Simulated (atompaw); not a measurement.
## Building the PAW (atompaw) potential for Th (Z = 90) (PBEsol, scalar-relativistic).

```json
{
  "Element": "thorium (Th)",
  "Generator": "atompaw 4.2.0.5",
  "Type": "PAW",
  "Functional": "PBEsol",
  "Relativity": "scalar-relativistic",
  "Frozen core": "[Xe] 4f14 5d10",
  "Valence charge": "12",
  "Reference configuration": "5f0 6s2 6p6 6d2 7s2 7p0",
  "Partial waves": "6s (bound): rc 2.40 bohr; 7s (bound): rc 3.00 bohr; 6p (bound): rc 2.75 bohr; 7p (bound, empty): rc 3.00 bohr; 6d (bound): rc 3.00 bohr; 6d channel at 1.5 Ry: rc 3.00 bohr; 5f (bound, empty): rc 2.00 bohr; 5f channel at 1.3 Ry: rc 3.00 bohr",
  "Local potential": "troulliermartins scheme with l = 4 at 0 Ry, radius 2.80 bohr",
  "Core correction": "smooth core density matched at 2.80 bohr",
  "Augmentation charge": "sinc compensation charge, radius 2.80 bohr; PAW radius 3.00 bohr; waves and projectors: custom rrkj vanderbiltortho"
}
```

* Cutoffs needed: 10 Ry and 18 Ry (the cutoffs (Ry, on a coarse ladder) from which the occupation-weighted sum of valence levels, in a spherical-Bessel basis at the reference potential, stays within 10 and 1 mRy of its value at 400 Ry) The cutoffs count occupied waves only; the empty 5f level needs 30 Ry at the loose tolerance.
* Ghost test: no extra level below or beside the all-electron valence levels (s, p, d, f tested) (spherical-Bessel basis up to 400 Ry, 20 bohr box)
* Lowest eigenvalue of the overlap operator: 0.04 (p channel)
* Overlap eigenvalues printed by atompaw (projector basis): 0.0506, 0.0619, 0.211, 0.779, 21.8, 22.7, 34.5, 210
* Share of each valence orbital outside the PAW sphere: 6s 1 %, 7s 78 %, 6p 5 %, 7p 95 %, 6d 46 %, 5f 6 %

Time and hardware: the atompaw run behind this took 14 s on one thread (processor not recorded).
